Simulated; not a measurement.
Species: Og. Configuration: [Rn] 5f14 6d10 7s1 7p6 6f1 (a chosen configuration; the ground configuration is not known). Method: Dirac Kohn-Sham, LDA (Slater exchange, Perdew-Wang correlation), spin-unpolarised, spherical densities, finite nucleus; open shells fill j = l - 1/2 first; Fermi nuclear charge, rms radius 6.14 fm (estimated from 0.836 A^(1/3) + 0.57 fm); computed with a radial shooting solver on a logarithmic mesh with Libxc functionals.

Spin-orbit splittings of the eigenvalues, e(l+1/2) - e(l-1/2), with zeta = 2 splitting/(2l+1) and mean radii in bohr:

shell  occ.  splitting (eV)  zeta (eV)  <r> j=l-1/2  <r> j=l+1/2
2p        6           14760       9838      0.02739      0.04196
3p        6            3602       2401      0.08870       0.1147
3d       10           569.6      227.8      0.09741       0.1042
4p        6            1045      696.6       0.2025       0.2493
4d       10           157.7      63.09       0.2401       0.2520
4f       14           47.22      13.49       0.2307       0.2362
5p        6           312.4      208.3       0.4109       0.4999
5d       10           42.24      16.90       0.5221       0.5469
5f       14           9.815      2.804       0.6061       0.6203
6p        6           74.84      49.89       0.8443        1.054
6d       10           7.104      2.842        1.254        1.332
6f        1       0.0009097  0.0002599        16.77        16.82
7p        6           10.49      6.993        2.019        2.707
7d        0          0.3324     0.1330        4.676        5.126
7f        0        0.001767  0.0005047        28.36        28.70

The calculation behind this took 0.37 s of wall time on one thread of Intel Xeon Platinum 8259CL. The host was shared with other jobs.
